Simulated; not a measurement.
Input for the program:
Input:
```yaml
crystal:
  periodic: [false, false, false]
  atoms:
    - {symbol: Br, position_ang: [-0.90210057, 1.60547864, 0.00874749]}
    - {symbol: C, position_ang: [-0.00024609, -0.00644433, 0.35123384]}
    - {symbol: Br, position_ang: [-0.93921857, -1.58329200, -0.04978510]}
    - {symbol: Br, position_ang: [1.84136133, -0.02108190, -0.01917391]}
basis:
  gaussian:
    orbitals: pcseg-1.json
hamiltonian:
  xc: {name: SVWN5}
total_charge: -1
```
The basis file holds pcseg-1 in the JSON format of the Basis Set Exchange.

### Question
What does this run give for the total energy, number of basis functions?

### Answer

```yaml
total_energy: -7748.7202 Eh
number_of_basis_functions: 95
```

A gas-phase anion may not be bound at this level; its values then depend on the basis.
